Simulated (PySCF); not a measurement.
Isomers of C9H5N, mass 127.042 u with the commonest isotopes. Method: PBE0/def2-SVPD in PySCF (dipole) on a GFN2-xTB geometry, gas phase. One conformer each, none proved a minimum here; rigid rotors.

Problem. Order these by rotational constant C, largest first.
A. 4-ethynylbenzonitrile (`C#Cc1ccc(C#N)cc1`)
B. `C#Cc1cccc(C#N)c1`
C. `C#Cc1ccccc1C#N`

Solution. C (816.6 MHz), B (690.3 MHz), A (641.0 MHz).

Problem. Order these by radius of gyration √(Σ m r²/M), largest first.
A. 4-ethynylbenzonitrile (`C#Cc1ccc(C#N)cc1`)
B. `C#CC1=CC(C#N)=CC=C1`
C. `C#Cc1ccccc1C#N`

Solution. A (2.491 Å), B (2.401 Å), C (2.207 Å).

Problem. Order these by rotational constant A, largest first.
A. 4-ethynylbenzonitrile (`C#CC1=CC=C(C#N)C=C1`)
B. `C#Cc1ccccc1C#N`
C. `C#Cc1cccc(C#N)c1`

Solution. A (5697 MHz), C (2745 MHz), B (2073 MHz).

```json
{"SMILES": "C#Cc1cccc(C#N)c1", "point group": "Cs", "Ia (u·Å²)": "184.14", "Ib (u·Å²)": "547.97", "Ic (u·Å²)": "732.11", "κ": "-0.77", "μa (D)": "3.65", "μb (D)": "2.48", "μc (D)": "0.00"}
{"SMILES": "C#Cc1ccccc1C#N", "point group": "Cs", "Ia (u·Å²)": "243.81", "Ib (u·Å²)": "375.11", "Ic (u·Å²)": "618.91", "κ": "-0.16", "μa (D)": "3.91", "μb (D)": "2.29", "μc (D)": "0.00"}
{"SMILES": "C#Cc1ccc(C#N)cc1", "point group": "C2v", "Ia (u·Å²)": "88.71", "Ib (u·Å²)": "699.69", "Ic (u·Å²)": "788.41", "κ": "-0.97", "μa (D)": "4.33", "μb (D)": "0.00", "μc (D)": "0.01"}
```

Timing: 3 timed runs behind this (TDDFT PBE0/def2-SVPD; inputs of 15 atoms) took 57 s to 2.1 min of wall time each, on one thread of various Arm Neoverse and Intel Xeon processors. The hosts were shared, so the times are rough.
